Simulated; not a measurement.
# Nudged elastic band run: CH5BFN

The input (input.yaml):

```yaml
crystal:
  periodic: [false, false, false]
  atoms:
    - { symbol: B, position_ang: [-0.982021, 0.371584, -0.930316] }
    - { symbol: H, position_ang: [-1.229358, 0.439493, -2.096927] }
    - { symbol: "N", position_ang: [0.239832, -0.110526, -0.478072] }
    - { symbol: C, position_ang: [0.662026, -0.243029, 0.899679] }
    - { symbol: H, position_ang: [0.920127, -0.403812, -1.162744] }
    - { symbol: F, position_ang: [-1.909941, 0.771633, -0.046534] }
    - { symbol: H, position_ang: [1.546256, 0.365751, 1.109437] }
    - { symbol: H, position_ang: [-0.140921, 0.090993, 1.555159] }
    - { symbol: H, position_ang: [0.894101, -1.282088, 1.150318] }
basis:
  gaussian: { orbitals: def2-mTZVP }
hamiltonian:
  xc: pbe0
  dispersion: d4
neb:
  order_check: false
  images: 7
  f_tol: 0.03
  max_iterations: 60
  final_atoms:
    - { symbol: B, position_ang: [-1.31426955, 0.62714116, -0.04077315] }
    - { symbol: H, position_ang: [-0.15324519, -0.17527173, -3.15845011] }
    - { symbol: "N", position_ang: [-0.33209896, 0.20464286, 0.57430026] }
    - { symbol: C, position_ang: [0.77715905, -0.27307796, 1.29296601] }
    - { symbol: H, position_ang: [0.09625639, -0.22940831, -2.45822448] }
    - { symbol: F, position_ang: [-2.34492726, 1.07028563, -0.69851827] }
    - { symbol: H, position_ang: [1.64204979, 0.38649543, 1.17290753] }
    - { symbol: H, position_ang: [0.55803843, -0.33995857, 2.36343765] }
    - { symbol: H, position_ang: [1.07113832, -1.27084952, 0.95235455] }
  initial_path:
    images:
      - { positions_ang: [[-0.982021, 0.371584, -0.930316], [-1.229358, 0.439493, -2.096927], [0.239832, -0.110526, -0.478072], [0.662026, -0.243029, 0.899679], [0.920127, -0.403812, -1.162744], [-1.909941, 0.771633, -0.046534], [1.546256, 0.365751, 1.109437], [-0.140921, 0.090993, 1.555159], [0.894101, -1.282088, 1.150318]] }
      - { positions_ang: [[-0.97912451, 0.37991638, -0.87873064], [-1.08633438, 0.36888469, -2.11946512], [0.21989985, -0.11092762, -0.42116484], [0.68397642, -0.25469234, 0.93927679], [0.70886243, -0.33705638, -1.27116803], [-1.96354094, 0.82847951, -0.15321482], [1.55772069, 0.37395975, 1.12333147], [-0.09474782, 0.04058383, 1.63486102], [0.95338927, -1.28914883, 1.14627418]] }
      - { positions_ang: [[-0.97622802, 0.38824877, -0.82714529], [-0.94331076, 0.29827638, -2.14200324], [0.19996769, -0.11132923, -0.36425768], [0.70592684, -0.26635567, 0.97887458], [0.49759786, -0.27030076, -1.37959207], [-2.01714088, 0.88532602, -0.25989565], [1.56918538, 0.38216849, 1.13722595], [-0.04857464, -0.00982534, 1.71456304], [1.01267753, -1.29620966, 1.14223035]] }
      - { positions_ang: [[-0.97333152, 0.39658115, -0.77555993], [-0.80028715, 0.22766807, -2.16454136], [0.18003554, -0.11173085, -0.30735053], [0.72787726, -0.27801901, 1.01847237], [0.28633328, -0.20354514, -1.4880161], [-2.07074082, 0.94217253, -0.36657647], [1.58065007, 0.39037724, 1.15112042], [-0.00240147, -0.06023451, 1.79426506], [1.0719658, -1.30327049, 1.13818653]] }
      - { positions_ang: [[-0.97043503, 0.40491353, -0.72397457], [-0.65726353, 0.15705976, -2.18707948], [0.16010339, -0.11213246, -0.25044337], [0.74982768, -0.28968235, 1.05807016], [0.07506871, -0.13678951, -1.59644014], [-2.12434075, 0.99901904, -0.47325729], [1.59211476, 0.39858599, 1.1650149], [0.04377171, -0.11064368, 1.87396708], [1.13125407, -1.31033132, 1.1341427]] }
      - { positions_ang: [[-1.05639366, 0.46047044, -0.55317421], [-0.53125894, 0.07397689, -2.42992214], [0.0370528, -0.03293863, -0.04425746], [0.75666052, -0.28553125, 1.11679413], [0.08036563, -0.15994421, -1.81188622], [-2.17948738, 1.01683569, -0.52957254], [1.60459852, 0.39556335, 1.16698806], [0.17233839, -0.16797241, 1.99633472], [1.11622513, -1.30046087, 1.08869566]] }
      - { positions_ang: [[-1.14235229, 0.51602735, -0.38237386], [-0.40525436, -0.00910598, -2.67276479], [-0.08599779, 0.0462552, 0.16192844], [0.76349336, -0.28138015, 1.17551809], [0.08566255, -0.18309891, -2.02733231], [-2.23463401, 1.03465234, -0.58588778], [1.61708227, 0.39254071, 1.16896121], [0.30090507, -0.22530113, 2.11870237], [1.10119619, -1.29059042, 1.04324862]] }
      - { positions_ang: [[-1.22831092, 0.57158426, -0.2115735], [-0.27924978, -0.09218886, -2.91560745], [-0.20904837, 0.12544903, 0.36811435], [0.7703262, -0.27722905, 1.23424205], [0.09095947, -0.20625361, -2.24277839], [-2.28978063, 1.05246898, -0.64220303], [1.62956603, 0.38951807, 1.17093437], [0.42947175, -0.28262985, 2.24107001], [1.08616725, -1.28071997, 0.99780159]] }
      - { positions_ang: [[-1.31426955, 0.62714116, -0.04077315], [-0.15324519, -0.17527173, -3.15845011], [-0.33209896, 0.20464286, 0.57430026], [0.77715905, -0.27307796, 1.29296601], [0.09625639, -0.22940831, -2.45822448], [-2.34492726, 1.07028563, -0.69851827], [1.64204979, 0.38649543, 1.17290753], [0.55803843, -0.33995857, 2.36343765], [1.07113832, -1.27084952, 0.95235455]] }
```

Launched with:

```bash
$ dft run input.yaml --threads 2 --pin off --max-ram 3072MiB --backend cpu --events-out ev --progress --plain --runs-dir out
```

Output, in part (warnings, iteration lines, the closing report on the highest movable image, with atoms numbered from 0):

```
NEB end point (image 0): max|allowed force component| = 7.475e-3 eV/Å (the criterion of neb.relax_end_points is 1.000e-2)
NEB end point (image 8): max|allowed force component| = 2.260e-2 eV/Å (the criterion of neb.relax_end_points is 1.000e-2)
NEB iter   1: max|band force component| = 6.283e0 eV/Å  barrier→ = 3.8096 eV  barrier← = 1.5607 eV  Δτ_max = 0.2000 Å  (222 SCF iters)
NEB iter   2: max|band force component| = 2.011e0 eV/Å  barrier→ = 3.8400 eV  barrier← = 1.5912 eV  Δτ_max = 0.1969 Å  (195 SCF iters)
NEB iter   3: max|band force component| = 3.019e0 eV/Å  barrier→ = 3.9043 eV  barrier← = 1.6555 eV  Δτ_max = 0.1012 Å  (197 SCF iters)
NEB iter   4: max|band force component| = 9.496e-1 eV/Å  barrier→ = 3.6082 eV  barrier← = 1.3593 eV  Δτ_max = 0.0780 Å  (188 SCF iters)
NEB iter   5: max|band force component| = 8.772e-1 eV/Å  barrier→ = 3.4822 eV  barrier← = 1.2334 eV  CI = image 4  Δτ_max = 0.1957 Å  (188 SCF iters)
NEB iter   6: max|band force component| = 1.051e0 eV/Å  barrier→ = 3.6322 eV  barrier← = 1.3833 eV  CI = image 4  Δτ_max = 0.0993 Å  (193 SCF iters)
NEB iter   7: max|band force component| = 2.816e-1 eV/Å  barrier→ = 3.6477 eV  barrier← = 1.3988 eV  CI = image 4  Δτ_max = 0.0303 Å  (185 SCF iters)
NEB iter   8: max|band force component| = 2.118e-1 eV/Å  barrier→ = 3.6465 eV  barrier← = 1.3976 eV  CI = image 4  Δτ_max = 0.0305 Å  (183 SCF iters)
NEB iter   9: max|band force component| = 1.843e-1 eV/Å  barrier→ = 3.6416 eV  barrier← = 1.3927 eV  CI = image 4  Δτ_max = 0.0351 Å  (183 SCF iters)
NEB iter  10: max|band force component| = 8.948e-2 eV/Å  barrier→ = 3.6398 eV  barrier← = 1.3909 eV  CI = image 4  Δτ_max = 0.0282 Å  (189 SCF iters)
NEB iter  11: max|band force component| = 4.944e-2 eV/Å  barrier→ = 3.6395 eV  barrier← = 1.3906 eV  CI = image 4  Δτ_max = 0.0136 Å  (171 SCF iters)
NEB iter  12: max|band force component| = 3.177e-2 eV/Å  barrier→ = 3.6392 eV  barrier← = 1.3903 eV  CI = image 4  Δτ_max = 0.0221 Å  (185 SCF iters)
NEB iter  13: max|band force component| = 1.048e-1 eV/Å  barrier→ = 3.6389 eV  barrier← = 1.3900 eV  CI = image 4  Δτ_max = 0.0111 Å  (184 SCF iters)
NEB iter  14: max|band force component| = 6.220e-2 eV/Å  barrier→ = 3.6387 eV  barrier← = 1.3898 eV  CI = image 4  Δτ_max = 0.0111 Å  (176 SCF iters)
NEB iter  15: max|band force component| = 2.726e-2 eV/Å  barrier→ = 3.6385 eV  barrier← = 1.3897 eV  CI = image 4  Δτ_max = 0.0000 Å  (354 SCF iters)
Total energy: -5996.15532907 eV, -220.3546440031 hartree
Atom 0 at    -0.928223     0.370054    -0.734090 Å, force     0.023041    -0.023582    -0.010458 eV/Å
Atom 1 at    -0.741807     0.236698    -2.169943 Å, force     0.000590     0.002137     0.002413 eV/Å
Atom 2 at     0.182840    -0.088910    -0.200893 Å, force    -0.012573     0.014783     0.020554 eV/Å
Atom 3 at     0.772539    -0.291504     1.086842 Å, force    -0.000956     0.000156    -0.024528 eV/Å
Atom 4 at     0.002936    -0.063413    -1.694315 Å, force    -0.003233     0.003080     0.002001 eV/Å
Atom 5 at    -2.136030     0.893020    -0.599491 Å, force    -0.007726     0.005111     0.001497 eV/Å
Atom 6 at     1.665723     0.329984     1.198834 Å, force     0.004695    -0.000932     0.000801 eV/Å
Atom 7 at     0.092384    -0.054161     1.911777 Å, force    -0.002481     0.002997     0.006637 eV/Å
Atom 8 at     1.089741    -1.331769     1.201279 Å, force    -0.001357    -0.003749     0.001083 eV/Å
Dipole moment:     0.150485    -0.064803    -0.092741 e Å
```

The run converged. Neighbouring images differ by up to 1.7 eV, so the band resolves the path poorly. A vibrational analysis at the climbing image gives one clearly imaginary mode, 1330i cm⁻¹: a first-order saddle point. The orbitals stay closed-shell, which can raise the energy where a bond breaks towards radicals; this wasn't checked here.

Final band (atoms are numbered from 1 in the order of the input):

| image | path coordinate (Å) | energy (kcal/mol) | B1–H2 (Å) | N3–H5 (Å) | H2–H5 (Å) |
| --- | --- | --- | --- | --- | --- |
| 0 | 0.00 | 0.0 | 1.19 | 1.01 | 2.49 |
| 1 | 0.44 | 2.4 | 1.20 | 1.01 | 2.26 |
| 2 | 0.88 | 14.4 | 1.21 | 1.02 | 1.83 |
| 3 | 1.32 | 53.6 | 1.29 | 1.15 | 1.35 |
| 4 | 1.76 | 83.9 | 1.45 | 1.50 | 0.93 |
| 5 | 2.37 | 67.6 | 2.00 | 2.01 | 0.76 |
| 6 | 2.98 | 55.8 | 2.47 | 2.48 | 0.75 |
| 7 | 3.60 | 52.2 | 2.95 | 2.99 | 0.75 |
| 8 | 4.21 | 51.9 | 3.42 | 3.09 | 0.75 |

Time of the run: 3 min on 2 threads of Arm Neoverse V1, on a shared host, peak memory 0.17 GiB.
